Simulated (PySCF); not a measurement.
**Polarisability and C₆ of At (astatine, neutral)**

[Xe] 4f14 5d10 6s2 6p5, 2P determinant. All numbers are calculated (PySCF 2.14, a scalar-relativistic core potential, in aug-cc-pVQZ-PP with ECP60MDF (7s7p5d3f2g, 92 functions)). Coupled (time-dependent) response in atomic units; α is the mean over directions.

```tsv
method	mean α (bohr³)	α xx, yy, zz	C₆ (like pair)	S(−4)
B3LYP	40.70	36.51, 42.79, 42.79	499.0	349.8
TPSS	41.30	36.92, 43.49, 43.49	514.4	353.5
```

S(−4) is the Cauchy moment in α(ω) = α(0) + S(−4) ω² + …

Reference α: 42 ± 4 bohr³ (recommended; Schwerdtfeger and Nagle, table of static dipole polarizabilities (2023 update)). Published C₆: 351.0 (Gould and Bucko (2016)).

Spin-orbit coupling is absent.

α(iu) at B3LYP:

| u (hartree) | α(iu) (bohr³) |
| --- | --- |
| 0 | 40.70 |
| 0.0500 | 39.85 |
| 0.100 | 37.58 |
| 0.200 | 31.11 |
| 0.300 | 24.82 |
| 0.500 | 16.02 |
| 0.750 | 10.14 |
| 1.00 | 7.041 |
| 1.50 | 4.096 |
| 2.00 | 2.757 |
| 3.00 | 1.540 |
| 5.00 | 0.6875 |

The components differ because the open shell of this determinant is not spherical; for a pure term their mean is the scalar polarisability.

Energies and moments cover only the electrons outside the core potential. Spin-orbit coupling, absent here, splits the open shell strongly.
